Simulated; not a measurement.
Program: an electronic-structure code. Geometries: PBE0-D4/def2-TZVP. ΔE: electronic, gas phase. CCSD(T)/CBS adds triple-zeta CCSD(T) − MP2 to the extrapolated MP2 energy (def2 sets, frozen cores). DFT in def2-TZVPP. B3LYP here is the variant with VWN-RPA as its local correlation; programs differ in this. For Ga outer-core shells are correlated without core-valence functions, which leaves a few kJ/mol of doubt a bond. Scalar relativity is left out up to krypton. Each species was taken in one conformer, which may not be the lowest.

Reaction (cleavage of the Si–Si bond): `FC1(F)C[SiH]1[SiH3]` + `[CH3][Ga]([CH3])[OH]` → `[CH3][Ga]([CH3])[O][SiH3]` + `FC1(F)C[SiH2]1`

```json
{"level": "PBE-D4", "ΔE (kJ/mol)": "-65.9", "difference from CCSD(T)/CBS": "26.2"}
{"level": "r2SCAN-D4", "ΔE (kJ/mol)": "-85.2", "difference from CCSD(T)/CBS": "6.9"}
{"level": "PBE0-D4", "ΔE (kJ/mol)": "-76.3", "difference from CCSD(T)/CBS": "15.8"}
{"level": "B3LYP-D4", "ΔE (kJ/mol)": "-93.7", "difference from CCSD(T)/CBS": "-1.6"}
{"level": "ωB97X-V", "ΔE (kJ/mol)": "-91.6", "difference from CCSD(T)/CBS": "0.5"}
{"level": "ωB97M-V", "ΔE (kJ/mol)": "-95.6", "difference from CCSD(T)/CBS": "-3.5"}
{"level": "B2PLYP", "ΔE (kJ/mol)": "-96.8", "difference from CCSD(T)/CBS": "-4.7"}
{"level": "PBE", "ΔE (kJ/mol)": "-65.4", "difference from CCSD(T)/CBS": "26.7"}
{"level": "r2SCAN", "ΔE (kJ/mol)": "-85.1", "difference from CCSD(T)/CBS": "7.0"}
{"level": "PBE0", "ΔE (kJ/mol)": "-75.9", "difference from CCSD(T)/CBS": "16.2"}
{"level": "B3LYP", "ΔE (kJ/mol)": "-92.9", "difference from CCSD(T)/CBS": "-0.8"}
{"level": "HF/def2-TZVPP", "ΔE (kJ/mol)": "-124.0", "difference from CCSD(T)/CBS": "-31.9"}
{"level": "MP2/def2-TZVPP", "ΔE (kJ/mol)": "-98.9", "difference from CCSD(T)/CBS": "-6.8"}
{"level": "SCS-MP2/def2-TZVPP", "ΔE (kJ/mol)": "-104.6", "difference from CCSD(T)/CBS": "-12.5"}
{"level": "CCSD/def2-TZVPP", "ΔE (kJ/mol)": "-97.8", "difference from CCSD(T)/CBS": "-5.7"}
{"level": "CCSD(T)/def2-TZVPP", "ΔE (kJ/mol)": "-93.0", "difference from CCSD(T)/CBS": "-0.9"}
{"level": "HF/def2-QZVPP", "ΔE (kJ/mol)": "-126.0", "difference from CCSD(T)/CBS": "-33.9"}
{"level": "MP2/def2-QZVPP", "ΔE (kJ/mol)": "-99.1", "difference from CCSD(T)/CBS": "-7.0"}
{"level": "SCS-MP2/def2-QZVPP", "ΔE (kJ/mol)": "-104.7", "difference from CCSD(T)/CBS": "-12.6"}
{"level": "HF/CBS(def2)", "ΔE (kJ/mol)": "-126.3", "difference from CCSD(T)/CBS": "-34.2"}
{"level": "MP2/CBS(def2)", "ΔE (kJ/mol)": "-98.0", "difference from CCSD(T)/CBS": "-5.9"}
{"level": "CCSD/CBS(def2)", "ΔE (kJ/mol)": "-96.9", "difference from CCSD(T)/CBS": "-4.8"}
{"level": "CCSD(T)/CBS", "ΔE (kJ/mol)": "-92.1", "difference from CCSD(T)/CBS": "0"}
```

Largest T1 diagnostic among the species: 0.014.

From PBE to PBE0 (25 % exact exchange), in def2-TZVPP and without D4, ΔE moves by −10.4 kJ/mol. In def2-TZVPP, CCSD(T) changes the Hartree–Fock value by +30.9 kJ/mol (the triples alone add +4.8 kJ/mol) and MP2 changes it by +25.1 kJ/mol.

CCSD(T)/CBS has its own doubt, a few kJ/mol and more with outer-core shells, so smaller differences from it don't rank the levels.

Wall times of runs on species here (9 to 14 atoms): PBE-D4/def2-TZVPP single point (4 runs), 1.9 to 4.9 s each on 2 to 4 threads, plus one NVIDIA H100 GPU for 2 of the runs; r2SCAN-D4/def2-TZVPP single point (4 runs), 3.5 to 8 s each on 2 to 4 threads, plus one NVIDIA H100 GPU for 2 of the runs; wB97X-V/def2-TZVPP single point (4 runs), 4.2 to 11 s each on 2 to 4 threads, plus one NVIDIA H100 GPU for 2 of the runs; wB97M-V/def2-TZVPP single point (4 runs), 7 to 16 s each on 2 to 4 threads, plus one NVIDIA H100 GPU for 2 of the runs; PBE0-D4/def2-TZVP relaxation (4 runs), 17 s to 2 min each on 2 to 4 threads, plus one NVIDIA H100 GPU for 2 of the runs; PBE0-D4/def2-TZVP vibrational analysis (3 runs), 2.1 to 3.2 min each on 2 to 4 threads, plus one NVIDIA H100 GPU for one of the runs. They ran on AMD EPYC 7R13 or Arm Neoverse V2 (where recorded). Some hosts and some GPUs were shared, and the program was a development build.
